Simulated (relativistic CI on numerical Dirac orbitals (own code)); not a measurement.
# Inner-shell lines of Og98+

Computed by Dirac-Coulomb-Breit CI, KLI orbitals optimised for each configuration, model QED, valence Slater integrals scaled by 0.85 (own radial code, finite nucleus).

Configurations in the expansion (outside the closed core 1s2 2s2 3s2 3p6): 2p6 3d2, 2p5 3d3, 2p5 3d2 4s, 2p5 3d2 4d. Levels of other configurations are missing.

The table holds the strongest lines. The upper levels have an inner-shell vacancy. Auger decay, open to those above the ionisation limit, is not computed, and radiative decays to configurations outside the model are missing too. Absolute energies can be off by a few tenths of a per cent, and at this charge the scaling can make term splittings too narrow, so close lines can change order. LS names give the leading component, which can be well under half, for lower levels too. Brackets number the levels in order of energy.

```csv
λ (Å),Upper,Lower,A (s⁻¹),gA (s⁻¹)
0.506723,2p5 3d3 3G°_5 [71],2p6 3d2 3F_4 [7],3.50e+15,3.85e+16
0.506548,2p5 3d3 3G°_4 [49],2p6 3d2 3F_3 [3],4.30e+15,3.87e+16
0.50629,2p5 3d3 3D°_1 [30],2p6 3d2 3F_2 [1],1.63e+16,4.90e+16
0.506242,2p5 3d3 1H°_5 [58],2p6 3d2 1G_4 [5],6.25e+15,6.87e+16
0.506187,2p5 3d3 3F°_2 [31],2p6 3d2 3F_2 [1],1.61e+16,8.06e+16
0.506168,2p5 3d3 3G°_3 [32],2p6 3d2 3F_2 [1],1.55e+16,1.08e+17
0.506134,2p5 3d3 1P°_1 [35],2p6 3d2 3P_0 [2],1.64e+16,4.91e+16
0.505905,2p5 3d3 3S°_1 [61],2p6 3d2 3P_2 [4],1.19e+16,3.56e+16
0.505864,2p5 3d3 1G°_4 [62],2p6 3d2 1G_4 [5],1.81e+16,1.63e+17
0.50586,2p5 3d3 3D°_2 [57],2p6 3d2 3F_3 [3],1.41e+16,7.06e+16
0.505794,2p5 3d3 3D°_3 [78],2p6 3d2 1D_2 [8],6.84e+15,4.79e+16
0.505744,2p5 3d3 1F°_3 [64],2p6 3d2 1G_4 [5],1.56e+16,1.09e+17
0.505742,2p5 3d3 3F°_4 [76],2p6 3d2 3F_4 [7],1.55e+16,1.39e+17
0.505732,2p5 3d3 3P°_1 [67],2p6 3d2 3P_1 [6],1.23e+16,3.69e+16
0.505668,2p5 3d3 3D°_2 [66],2p6 3d2 3P_2 [4],9.48e+15,4.74e+16
0.505666,2p5 3d3 3F°_3 [60],2p6 3d2 3F_3 [3],1.06e+16,7.40e+16
0.505479,2p5 3d3 1P°_1 [80],2p6 3d2 1D_2 [8],1.34e+16,4.03e+16
0.505359,2p5 3d3 3D°_3 [79],2p6 3d2 3F_4 [7],1.69e+16,1.19e+17
0.392369,2p5 3d2 4d 3G°_3 [175],2p6 3d2 3F_2 [1],5.19e+15,3.63e+16
0.392003,2p5 3d2 4d 1H°_5 [295],2p6 3d2 1G_4 [5],3.42e+15,3.76e+16
0.321759,2p5 3d3 3F°_2 [392],2p6 3d2 3F_2 [1],9.31e+15,4.66e+16
0.32163,2p5 3d3 1G°_4 [401],2p6 3d2 1G_4 [5],1.44e+16,1.30e+17
0.321612,2p5 3d3 3D°_1 [393],2p6 3d2 3F_2 [1],1.55e+16,4.66e+16
0.321596,2p5 3d3 3F°_3 [402],2p6 3d2 3P_2 [4],9.39e+15,6.58e+16
0.321562,2p5 3d3 3D°_1 [403],2p6 3d2 3P_2 [4],1.39e+16,4.17e+16
0.321517,2p5 3d3 3D°_2 [400],2p6 3d2 3F_3 [3],1.33e+16,6.67e+16
0.321507,2p5 3d3 5D°_4 [410],2p6 3d2 3F_4 [7],8.29e+15,7.46e+16
0.321468,2p5 3d3 1G°_4 [401],2p6 3d2 3F_3 [3],4.16e+15,3.74e+16
0.321389,2p5 3d3 3G°_5 [415],2p6 3d2 3F_4 [7],1.21e+16,1.33e+17
0.321385,2p5 3d3 3P°_2 [405],2p6 3d2 3P_1 [6],7.07e+15,3.53e+16
0.321362,2p5 3d3 3D°_3 [416],2p6 3d2 3F_4 [7],8.61e+15,6.03e+16
0.321357,2p5 3d3 3D°_3 [420],2p6 3d2 1D_2 [8],9.20e+15,6.44e+16
0.321351,2p5 3d3 3F°_2 [421],2p6 3d2 1D_2 [8],9.86e+15,4.93e+16
0.321338,2p5 3d3 3G°_4 [417],2p6 3d2 3F_4 [7],3.97e+15,3.57e+16
0.321323,2p5 3d3 3F°_3 [404],2p6 3d2 1G_4 [5],8.65e+15,6.06e+16
```

The calculation behind this needed 2 s on one thread (processor not recorded).
